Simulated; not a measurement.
Minus the highest occupied eigenvalue as an estimate of the ionisation energy, Pt40+ to Pt59+. The LB94 potential has the -1/r tail that LDA and GGA lack but no energy functional. Calculated with a radial shooting solver on a logarithmic mesh with Libxc functionals: Dirac Kohn-Sham, LB94 model potential, spin-unpolarised, spherical densities, finite nucleus; open shells fill j = l - 1/2 first; Fermi nuclear charge, rms radius 5.427 fm.

| species | configuration | HOMO | -e(HOMO) (eV) | <r> (bohr) | IE, NIST (eV) | kind |
|---|---|---|---|---|---|---|
| Pt40+ | [Kr] 4d2 | 4d3/2 | 1881.8 | 0.384 | 1883 | theory |
| Pt41+ | [Kr] 4d1 | 4d3/2 | 1942.6 | 0.381 | 1941 | theory |
| Pt42+ | [Kr] | 4p3/2 | 2174.3 | 0.392 | 2171 | theory |
| Pt43+ | [Ar] 3d10 4s2 4p5 | 4p3/2 | 2234.4 | 0.389 | 2228 | theory |
| Pt44+ | [Ar] 3d10 4s2 4p4 | 4p3/2 | 2295.0 | 0.387 | 2291 | theory |
| Pt45+ | [Ar] 3d10 4s2 4p3 | 4p3/2 | 2356.1 | 0.385 | 2350 | theory |
| Pt46+ | [Ar] 3d10 4s2 4p2 | 4p1/2 | 2551.3 | 0.361 | 2536 | theory |
| Pt47+ | [Ar] 3d10 4s2 4p1 | 4p1/2 | 2616.9 | 0.359 | 2603 | theory |
| Pt48+ | [Ar] 3d10 4s2 | 4s1/2 | 2786.9 | 0.362 | 2762 | theory |
| Pt49+ | [Ar] 3d10 4s1 | 4s1/2 | 2853.1 | 0.360 | 2828 | semi-emp. |
| Pt50+ | [Ar] 3d10 | 3d5/2 | 4687.1 | 0.167 | 4715 | exp. |
| Pt51+ | [Ar] 3d9 | 3d5/2 | 4824.8 | 0.166 | 4839 | theory |
| Pt52+ | [Ar] 3d8 | 3d5/2 | 4964.1 | 0.164 | 4980 | theory |
| Pt53+ | [Ar] 3d7 | 3d5/2 | 5104.9 | 0.163 | 5128 | theory |
| Pt54+ | [Ar] 3d6 | 3d5/2 | 5247.1 | 0.162 | 5270 | theory |
| Pt55+ | [Ar] 3d5 | 3d5/2 | 5390.8 | 0.161 | 5410 | theory |
| Pt56+ | [Ar] 3d4 | 3d3/2 | 5634.4 | 0.155 | 5654 | theory |
| Pt57+ | [Ar] 3d3 | 3d3/2 | 5784.5 | 0.154 | 5800 | theory |
| Pt58+ | [Ar] 3d2 | 3d3/2 | 5936.1 | 0.153 | 5959 | theory |
| Pt59+ | [Ar] 3d1 | 3d3/2 | 6089.1 | 0.152 | 6106 | theory |

Reference values: NIST Atomic Spectra Database (exp. = measured, semi-emp. = semi-empirical, theory = theoretical value adopted there). Spin polarisation and multiplet splitting are left out.

Beside tabulated values, note that spin-unpolarised runs miss the spin-polarisation part of the exchange energy of open shells.

Timing: 20 timed runs behind this took 0.09 to 0.14 s of wall time each (median 0.1 s), on one thread (processor not recorded).
